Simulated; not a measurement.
`SB[SiH2][SeH]` + `CC1=NCO1` → `[SeH]C1=NCO1` + `C[SiH2]BS`  (formal exchange of groups at the Se–Si bond)

Program: an electronic-structure code. Geometries: PBE0-D4/def2-TZVP. ΔE: electronic, gas phase. CBS: MP2 limit from def2 TZ/QZ plus the TZ coupled-cluster correction, frozen cores. DFT in def2-TZVPP. B3LYP here is the variant with VWN-RPA as its local correlation; programs differ in this. For Se outer-core shells are correlated without core-valence functions, which leaves a few kJ/mol of doubt a bond. Scalar relativity is left out up to krypton. One conformer a species, not always the lowest.

`SB[SiH2][SeH]`:

```xyz
9

S    -1.722    0.653    0.932
B    -1.001   -0.290   -0.368
Si    0.993   -0.531   -0.374
Se    2.048    0.560    1.340
H    -3.017    0.584    0.566
H    -1.693   -0.763   -1.217
H     1.557   -0.119   -1.690
H     1.347   -1.960   -0.153
H     1.488    1.866    0.966
```

`CC1=NCO1`:

```xyz
10

C    -1.213   -0.673    0.814
C    -0.071   -0.136    0.058
N     0.948   -0.672   -0.507
C     1.294    0.696   -0.866
O     0.097    1.194   -0.188
H    -1.233   -0.248    1.820
H    -1.127   -1.756    0.876
H    -2.151   -0.408    0.320
H     2.199    1.083   -0.394
H     1.258    0.918   -1.933
```

`[SeH]C1=NCO1`:

```xyz
8

Se   -1.369    0.043    2.040
C    -0.208   -0.142    0.570
N     0.796   -0.911    0.366
C     0.855   -0.228   -0.921
O    -0.310    0.595   -0.565
H    -2.131    1.101    1.366
H     0.631   -0.855   -1.786
H     1.736    0.397   -1.071
```

`C[SiH2]BS`:

```xyz
11

C    -0.027   -1.748    0.332
Si    0.372   -0.147   -0.566
B     0.163    1.462    0.615
S    -0.844    2.851    0.208
H    -1.062   -1.751    0.684
H     0.110   -2.608   -0.328
H     0.625   -1.876    1.199
H    -0.508   -0.010   -1.767
H     1.780   -0.197   -1.061
H     0.714    1.574    1.670
H    -1.322    2.450   -0.986
```

| level | ΔE (kJ/mol) | difference from CCSD(T)/CBS |
| --- | --- | --- |
| PBE-D4 | 88.6 | -7.4 |
| B3LYP-D4 | 91.5 | -4.5 |
| ωB97M-V | 93.7 | -2.3 |
| B2PLYP | 89.7 | -6.3 |
| PBE | 87.3 | -8.7 |
| r2SCAN | 90.5 | -5.5 |
| B3LYP | 89.2 | -6.8 |
| HF/def2-TZVPP | 106.2 | 10.2 |
| MP2/def2-TZVPP | 89.4 | -6.6 |
| SCS-MP2/def2-TZVPP | 89.1 | -6.9 |
| CCSD(T)/def2-TZVPP | 90.3 | -5.7 |
| HF/def2-QZVPP | 105.9 | 9.9 |
| MP2/def2-QZVPP | 92.6 | -3.4 |
| SCS-MP2/def2-QZVPP | 92.0 | -4.0 |
| HF/CBS(def2) | 105.9 | 9.9 |
| CCSD/CBS(def2) | 98.9 | 2.9 |
| CCSD(T)/CBS | 96.0 | 0 |

Largest T1 diagnostic among the species: 0.014.

From PBE to PBE0 (25 % exact exchange), in def2-TZVPP and without D4, ΔE moves by +7.5 kJ/mol. In def2-TZVPP, CCSD(T) changes the Hartree–Fock value by −15.8 kJ/mol (the triples alone add −2.9 kJ/mol) and MP2 changes it by −16.8 kJ/mol.

CCSD(T)/CBS has its own doubt, a few kJ/mol and more with outer-core shells, so smaller differences from it don't rank the levels.

Wall times of runs on species here (8 to 11 atoms): PBE-D4/def2-TZVPP single point (4 runs), 2 to 2.8 s each; B3LYP-D4/def2-TZVPP single point (4 runs), 4 to 5 s each; B97M-V/def2-TZVPP single point (3 runs), 6 to 12 s each; MP2/def2-QZVPP single point (4 runs), 16 to 26 s each; PBE0-D4/def2-TZVP relaxation (4 runs), 22 to 24 s each; CCSD(T)/def2-TZVPP single point (4 runs), 68 s to 4.4 min each. They ran on 2 to 4 threads of various AMD EPYC, Arm Neoverse and Intel Xeon processors. The hosts were shared, so the times are rough. The program was a development build.
